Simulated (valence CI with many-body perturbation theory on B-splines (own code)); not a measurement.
# Hyperfine factors and g values of Bk91+

Computed by configuration interaction combined with many-body perturbation theory (CI+MBPT): four valence electrons over a frozen Dirac-Fock core [He], a basis of 11 s, 11 p, 10 d, 8 f, 5 g, 2 h functions for each j, with the one-electron correlation potential Σ1, the two-electron term Σ2, the three-electron term Σ3, Breit, model QED; selected CI, second order for the rest, scaled by the run's own slope (own B-spline code, finite nucleus).

No measured spectrum was set against this ion. As an estimate, large intervals hold to a few tenths of a per cent, small ones and those within an open d or f shell to about a per cent. Among the levels kept, up to 990 cm⁻¹ of a level comes from second order outside the variational space, and about a tenth of that is noise between levels of different J, which matters for small intervals.

A/g_I is the dipole constant over the nuclear g factor μ/I (μ in nuclear magnetons, uniformly magnetised nucleus), B/Q the quadrupole constant per barn. Both hold the static response of the core; the bare values leave it out. Large factors of s and p1/2 electrons are usually good to 5 to 10 %; those of open d and f shells near neutrality can be off by tens of per cent, and small factors of p3/2, d and f electrons come from cancelling terms and can be off by a factor of two or in sign, in half-filled shells by more. B is blank for J = 1/2, where it vanishes, and for nearly pure S terms. Energies count from the lowest level. Levels with J = 0 are left out.

Levels are named by their leading jj configuration (3d3/2^4 stands for four electrons in 3d with j = 3/2), which in mixed levels can hold well under half, so a name can repeat and another be missing. Letters in brackets count levels of one name in rising energy.

```csv
Level,E (× 10³ cm⁻¹),g,A/g_I (MHz),A/g_I bare,B/Q (MHz/b),B/Q bare
(2s^2 2p1/2 2p3/2) J=1,41943,1.445,-6010000,-5940000,2170000,2170000
(2s^2 2p1/2 2p3/2) J=2,42066,1.097,1.01e+07,1.02e+07,4230000,4230000
(2s 2p1/2^2 2p3/2) J=2,45850,1.441,2.55e+07,2.53e+07,4260000,4270000
(2s 2p1/2^2 2p3/2) J=1,46898,1.102,-2.15e+07,-2.11e+07,2300000,2300000
(2s^2 2p3/2^2) J=2,84508,1.267,2080000,2120000,108000,108000
(2s 2p1/2 2p3/2^2) J=2 [a],87531,1.522,1.71e+07,1.69e+07,329000,330000
(2s 2p1/2 2p3/2^2) J=3,87895,1.260,2.32e+07,2.30e+07,-6470,-6530
(2s 2p1/2 2p3/2^2) J=1 [a],89048,1.283,-2.79e+07,-2.76e+07,-846000,-847000
(2s 2p1/2 2p3/2^2) J=2 [b],89072,1.012,-2450000,-2300000,-235000,-235000
(2s 2p1/2 2p3/2^2) J=1 [b],89132,1.242,6.37e+07,6.32e+07,572000,573000
(2p1/2^2 2p3/2^2) J=2,93201,1.272,1960000,2050000,105000,105000
(2s 2p3/2^3) J=2,130830,1.419,2.57e+07,2.55e+07,-4390000,-4400000
(2s 2p3/2^3) J=1,131870,1.117,-2.17e+07,-2.13e+07,-2030000,-2040000
(2p1/2 2p3/2^3) J=1,135470,1.445,-6180000,-6030000,-2170000,-2170000
(2p1/2 2p3/2^3) J=2,135590,1.092,1.01e+07,1.02e+07,-4440000,-4440000
(2s^2 2p1/2 3s) J=1,164070,1.267,3.13e+07,3.12e+07,-21800,-21800
(2s^2 2p1/2 3p1/2) J=1,165130,0.599,2.26e+07,2.25e+07,-4900,-4910
(2s 2p1/2^2 3s) J=1,167710,1.949,6.21e+07,6.16e+07,4760,4770
(2s 2p1/2^2 3p1/2) J=1,168920,1.282,5.34e+07,5.30e+07,-8300,-8310
(2s^2 2p1/2 3p3/2) J=2,177810,1.122,9120000,9110000,1380000,1380000
(2s^2 2p1/2 3p3/2) J=1,177830,1.490,-7810000,-7770000,698000,699000
(2s^2 2p1/2 3d3/2) J=2,178540,0.720,8940000,8920000,271000,273000
(2s^2 2p1/2 3d3/2) J=1,178780,0.822,-8180000,-8160000,130000,131000
(2s 2p1/2^2 3p3/2) J=2,181410,1.393,1.35e+07,1.33e+07,972000,974000
(2s^2 2p1/2 3d5/2) J=3,181580,1.074,5880000,5860000,258000,259000
(2s 2p1/2^2 3p3/2) J=1,181590,1.147,-2.33e+07,-2.31e+07,703000,704000
(2s^2 2p1/2 3d5/2) J=2,181660,1.346,5490000,5420000,630000,631000
(2s 2p1/2^2 3d3/2) J=1,182250,0.479,-2.37e+07,-2.34e+07,128000,129000
(2s 2p1/2^2 3d3/2) J=2,182280,1.068,2.43e+07,2.41e+07,251000,252000
(2s 2p1/2^2 3d5/2) J=3,185180,1.302,1.62e+07,1.60e+07,252000,253000
(2s 2p1/2^2 3d5/2) J=2,185360,1.042,-1.59e+07,-1.57e+07,204000,205000
```

Cost: the calculation behind this took 98 s on one thread of Arm Neoverse V1. The host was shared with other jobs.
